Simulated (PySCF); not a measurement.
## Excitation energy of At+ by level of theory

At+ [Xe] 4f14 5d10 6s2 6p4 (3P) → At+ [Xe] 4f14 5d10 6s1 6p5 (3P), as a difference of total energies. Calculation: PySCF 2.14, in ANO-RCC-VTZP; the spin-free X2C one-electron Hamiltonian (Gaussian nucleus). Correlated levels: valence: [Xe] 4f14 5d10 frozen; valence and next inner shell: [Kr] 4d10 4f14 frozen. The calculations carry no spin-orbit coupling.

```csv
method,excitation energy (eV)
UHF,14.257
LDA,13.405
PBE,13.316
PBE0,13.586
r2SCAN,13.520
MP2 (valence),13.355
SCS-MP2 (valence),13.220
MP2 (valence and next inner shell),13.299
SCS-MP2 (valence and next inner shell),13.148
```

How much does correlation contribute at MP2 (valence and next inner shell)?

13.299 − (14.257) = -0.958 eV, measured against UHF.

Spin-orbit coupling is strong in these open shells (close to jj coupling). The scalar numbers leave it out and a first-order estimate fails, so it can dominate the gap to the real levels.
